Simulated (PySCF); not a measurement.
Simulated outer-valence photoelectron spectrum of `N#CC[SeH]`. Level of theory: EOM-IP-CCSD/aug-cc-pVDZ in PySCF, restricted Hartree–Fock reference, 12 core orbitals frozen, non-relativistic, gas phase, PBE0-D3(BJ)/def2-SVP geometry.

Each root has a Gaussian of 0.6 eV full width with its one-hole share as area; cross sections and vibrations are left out, and the highest printed point is 100.

```
ionisation energy (eV)  intensity
                   8.8          1
                   9.0          5
                   9.2         23
                   9.4         52
                   9.6         65
                   9.8         44
                  10.0         16
                  10.2          3
                  10.4          0
                  10.6          0
                  10.8          0
                  11.0          0
                  11.2          3
                  11.4         15
                  11.6         42
                  11.8         66
                  12.0         64
                  12.2         58
                  12.4         71
                  12.6         81
                  12.8         86
                  13.0         97
                  13.2        100
                  13.4         81
                  13.6         44
                  13.8         15
                  14.0          6
                  14.2         16
                  14.4         44
                  14.6         64
                  14.8         51
                  15.0         22
                  15.2          5
                  15.4          1
                  15.6          0
                  15.8          1
                  16.0          6
                  16.2         25
                  16.4         54
                  16.6         63
                  16.8         41
                  17.0         20
                  17.2         28
                  17.4         55
                  17.6         62
                  17.8         38
                  18.0         12
                  18.2          2
                  18.4          0
```

**Question.** Where are the maxima, and how many lines lie under the curve?

**Answer.** 6 maxima, at 9.6, 11.9, 13.1, 14.6, 16.6 and 17.5 eV, from 8 lines. At this width some lines have no maximum of their own.

**Question.** List the lines with their holes.

**Answer.** 
```csv
E (eV),leading hole (HF orbital),area,Koopmans (eV)
9.57,HOMO,0.96,10.04
11.84,HOMO-1,0.96,12.15
12.49,HOMO-2,0.95,12.78
12.99,HOMO-5,0.93,15.51
13.36,HOMO-3,0.94,13.78
14.63,HOMO-4,0.94,15.28
16.55,HOMO-6,0.94,17.92
17.54,HOMO-7,0.93,19.50
```

The widest gap, 2.27 eV, lies between 9.57 and 11.84 eV. Only orbitals with −ε under 21 eV, eight at most, were ionised, so the high end of the curve may lack lines.

The values belong to the conformer `[N:1]#[C:2][CH2:3][SeH:4]`: H–Se4–C3–C2 63°.

Time and hardware: the PySCF run behind this (7 atoms in its input) took 2.9 min on one thread (processor not recorded).
